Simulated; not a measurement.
Complexes of Mn with 4 d electrons: PBE0-D4/def2-SVP single points on relaxed structures, gas phase. HOMO and LUMO are taken over both spins. Binding counts from free atoms in the multiplicity of their measured ground term, without zero-point energy. Singlets are spin-restricted. Levels of anions in sets without diffuse functions are rough. Names give formal oxidation states. A dash marks a value that wasn't run or was left out as unsound. The structures are stationary points that may keep the symmetry of their start. Remarks come from the PBE and PBE0 runs and from stability tests at other levels; not every state was tested. A HOMO above zero means that the electron is unbound at that level and held by the basis, or that self-interaction error raises the level; the energy of removing that electron tells which.

| species | atoms | state | geometry | HOMO (eV) | LUMO (eV) | gap (eV) | binding per atom (eV) | point group (within 0.1 Å) | remarks |
| --- | --- | --- | --- | --- | --- | --- | --- | --- | --- |
| MnCl tetraethynylporphyrin (C28H12ClMnN4) | 46 | quintet | PBE-D4/def2-SVP | -5.71 | -3.27 | 2.44 | 5.70 | – | – |
| cis-[Mn(NCS)2(H2O)4]+ (C2H8MnN2O4S2⁺) | 19 | triplet | PBE-D4/def2-SVP | -9.88 | -6.55 | 3.32 | – | – | quintet lower at PBE, quintet 1.25 eV lower at PBE0-D4/def2-TZVP (not tabulated), spin-contaminated (⟨S²⟩ up to 2.13) |
| MnCl naphthalocyanine (C48H24ClMnN8) | 82 | quintet | PBE-D4/def2-SVP | -5.08 | -3.25 | 1.83 | 5.82 | C4v | – |
| [Mn(C5H4Me)2]+ (C12H14Mn⁺) | 27 | triplet | PBE-D4/def2-SVP | -10.70 | -6.19 | 4.51 | – | C2h | – |
| fac-MnBr3(THF)3 (C12H24Br3MnO3) | 43 | quintet | r2SCAN-D4/def2-SVP | -6.23 | -4.16 | 2.07 | 4.16 | – | spin-contaminated (⟨S²⟩ up to 6.28) |
| Mn(S2CMe)3 (C6H9MnS6) | 22 | quintet | PBE-D4/def2-SVP | -5.74 | -3.57 | 2.16 | 4.08 | – | triplet lower at PBE, spin-contaminated (⟨S²⟩ up to 6.19) |

Q: Estimate the rows for cis-[MnF2(acac)2]- (C10H14F2MnO4⁻) (quintet, PBE-D4/def2-SVP geometry); mer-MnCl3(THF)3 (C12H24Cl3MnO3) (quintet, PBE-D4/def2-SVP geometry); MnF3 (quintet, r2SCAN-D4/def2-TZVP geometry).

A: 
```
                           species  atoms    state             geometry  HOMO (eV)  LUMO (eV)  gap (eV)  binding per atom (eV)  point group (within 0.1 Å)                              remarks
cis-[MnF2(acac)2]- (C10H14F2MnO4⁻)     31  quintet      PBE-D4/def2-SVP      -2.41       2.07      4.48                      –                           –       HOMO above zero at PBE or PBE0
   mer-MnCl3(THF)3 (C12H24Cl3MnO3)     43  quintet      PBE-D4/def2-SVP      -7.03      -3.60      3.43                   4.20                           –  spin-contaminated (⟨S²⟩ up to 6.12)
                              MnF3      4  quintet  r2SCAN-D4/def2-TZVP      -9.56      -4.76      4.80                   3.27                         C2v                                    –
```

The gap (eV) runs from 1.83 (MnCl naphthalocyanine) to 4.80 (MnF3).

Wall times, where recorded: PBE0-D4/def2-SVP single point (9 runs, 4 to 82 atoms), 1.4 to 23 s each on 2 to 11 threads, plus one NVIDIA H100 GPU for 7 of the runs; PBE0-D4/def2-TZVP single point (8 runs, 4 to 82 atoms), 2.9 to 74 s each on 2 to 11 threads, plus one NVIDIA H100 GPU for 6 of the runs; r2SCAN-D4/def2-TZVP relaxation (4 atoms), 9.5 s on 2 threads; PBE-D4/def2-SVP relaxation (7 runs, 19 to 82 atoms), 22 s to 2.6 min each on 2 to 11 threads, plus one NVIDIA H100 GPU for 6 of the runs; r2SCAN-D4/def2-SVP relaxation (43 atoms), 94 s on one NVIDIA H100 GPU, with 2 threads. They ran on 2 to 11 threads of various AMD EPYC, Arm Neoverse and Intel Xeon processors, plus one NVIDIA H100 GPU for 20 of the runs. Each time covers all that its run computed. The hosts and some GPUs were shared, and the program was a development build.
